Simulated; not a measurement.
Task: The mean radii <r> (bohr) of the occupied orbitals of an atom or ion are listed with their occupations. All-electron calculation, scalar-relativistic Kohn-Sham, r2SCAN, spin-polarised, spherical densities, finite nucleus; meta-GGA in the generalised Kohn-Sham scheme; Fermi nuclear charge, rms radius of each element as measured or else 0.836 A^(1/3) + 0.57 fm. Program: a radial shooting solver on a logarithmic mesh with Libxc functionals.

orbital  occ.      <r>
1s up       1  0.01260
1s down     1  0.01260
2s down     1  0.05283
2s up       1  0.05283
2p up       3  0.04999
2p down     3  0.04999
3s up       1   0.1364
3s down     1   0.1364
3p up       3   0.1419
3p down     3   0.1419
3d up       5   0.1295
3d down     5   0.1295
4s up       1   0.2937
4s down     1   0.2938
4p up       3   0.3184
4p down     3   0.3184
4d up       5   0.3296
4d down     5   0.3296
4f up       7   0.3215
4f down     7   0.3215
5s up       1   0.6040
5s down     1   0.6013
5p up       3   0.6811
5p down     3   0.6777
5d up       5   0.7873
5d down     5   0.7843
6s up       1    1.293
6s down     1    1.320
6p up       3    1.571
6p down     3    1.608
5f up       7    1.105
7p up       2    3.836

Name the element and its charge. Open shells, if any, are filled with parallel spins first.

Result: Z = 97, berkelium, charge +2: Bk2+ in [Rn] 5f7 7p2. The 1s radius gives Z: for a bare nucleus <r> = (2 gamma + 1)/(2Z) with gamma = sqrt(1 - (Z/c)^2), 0.01244 bohr for Z = 97, and screening makes it slightly larger (0.01260 here). The occupations add up to 95, and the charge is Z minus that.

Time and hardware: the run behind this took 0.4 s on one thread (processor not recorded).
